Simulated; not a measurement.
`[SiH3]O[SiH2]Br` + HBr → `Br[SiH2]Br` + silanol at 500 K and 1 bar (ligand exchange at the Si–O bond).

Program: an electronic-structure code. Geometries: PBE0-D4/def2-TZVP. ΔE: electronic, gas phase. CBS: MP2 limit from def2 TZ/QZ plus the TZ coupled-cluster correction, frozen cores. For Br outer-core shells are correlated without core-valence functions, which leaves a few kJ/mol of doubt a bond. Scalar relativity is left out up to krypton. Each species was taken in one conformer, which may not be the lowest.

```
          species  CCSD(T)/CBS energy (Eh)  H − E (kJ/mol)  S (J/(mol·K))
`[SiH3]O[SiH2]Br`              -3229.78766           172.3          437.1
              HBr              -2573.91920            30.5          213.7
     `Br[SiH2]Br`              -5437.00625            80.3          348.4
        `O[SiH3]`               -366.69042           127.4          292.9
```

H − E and S are ideal-gas, rigid-rotor, harmonic terms from PBE0-D4/def2-TZVP, for one conformer and one mirror image of each species. 1 Eh = 2625.50 kJ/mol, R = 8.31446 J/(mol·K).

Problem. By hand: ΔE, ΔH, ΔS and ΔG.

Solution. ΔE = (-5437.00625) + (-366.69042) − (-3229.78766) − (-2573.91920) = 0.01019 Eh = 26.8 kJ/mol. Δ(H − E) = 80.3 + 127.4 − 172.3 − 30.5 = 4.9, so ΔH = 31.7 kJ/mol. ΔS = 348.4 + 292.9 − 437.1 − 213.7 = -9.5 J/(mol·K). ΔG = 31.7 − 500 × (-9.5)/1000 = 36.5 kJ/mol.

Problem. By hand: the equilibrium constant, and the temperature at which ΔG would vanish if ΔH and ΔS stayed fixed.

Solution. log₁₀ K = −ΔG/(RT ln 10) = -3.8. ΔH and −TΔS have one sign here, so there is no such temperature.

The number of gas molecules stays the same, so ΔS is small and ΔH decides. A doubt of 5 kJ/mol in ΔE shifts log₁₀ K by 0.5 here. Other conformers and mirror images would add mixing entropy, several J/(mol·K) or more a flexible species. Modes under 60 cm⁻¹, often nearly free rotors, make the harmonic entropy too high. These are equilibria of isolated gas molecules and say nothing of rates. Largest T1 diagnostic: 0.011 (customary marks: 0.02 for closed shells, 0.045 for open ones).

ΔS is within the doubt of such terms, so its sign, and with it that verdict, could turn.

Wall times of runs on species here (2 to 9 atoms): PBE0-D4/def2-TZVP relaxation (4 runs), 2.5 to 25 s each on 2 to 4 threads, plus one NVIDIA H100 GPU for one of the runs; PBE0-D4/def2-TZVP vibrational analysis (4 runs), 3.5 to 53 s each on 2 to 4 threads, plus one NVIDIA H100 GPU for one of the runs. They ran on AMD EPYC 7R13 or Arm Neoverse V1 (where recorded). Some hosts and some GPUs were shared with other jobs. The program was a development build.
